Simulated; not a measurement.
Input file:

```yaml
crystal:
  periodic: [false, false, false]
  atoms:
    - { symbol: "N", position_ang: [-1.295874, -0.467176, -1.093001] }
    - { symbol: Si, position_ang: [-0.404173, -0.669463, 0.366561] }
    - { symbol: Cl, position_ang: [0.830741, -2.385108, 0.238998] }
    - { symbol: B, position_ang: [0.79237, 0.859412, 0.756022] }
    - { symbol: O, position_ang: [1.224242, 1.602347, -0.260566] }
    - { symbol: H, position_ang: [-0.759231, -0.193044, -1.916232] }
    - { symbol: H, position_ang: [-1.913696, -1.233811, -1.361823] }
    - { symbol: H, position_ang: [-1.329995, -0.988119, 1.401091] }
    - { symbol: H, position_ang: [1.116986, 1.093174, 1.850037] }
    - { symbol: H, position_ang: [1.821731, 2.330588, 0.021614] }
basis:
  gaussian: { orbitals: STO-3G }
hamiltonian:
  xc: hf
md:
  timestep: 0.5
  n_steps: 400
  ensemble: nve
  temperature: 200.0
  initial_velocities: maxwell_boltzmann
  seed: 409315
scf:
  lower_state_search: "off"
```

Command:

```bash
$ dft run input.yaml --threads 1 --pin off --max-ram 2048MiB --backend cpu --events-out ev --progress --plain --runs-dir out
```

Hardware: 1 thread of Arm Neoverse V1 (shared host).

Task: Roughly how long does this run take, and how much memory?

Result: 4.3 min, with a peak of 0.084 GiB, for 401 ionic steps.
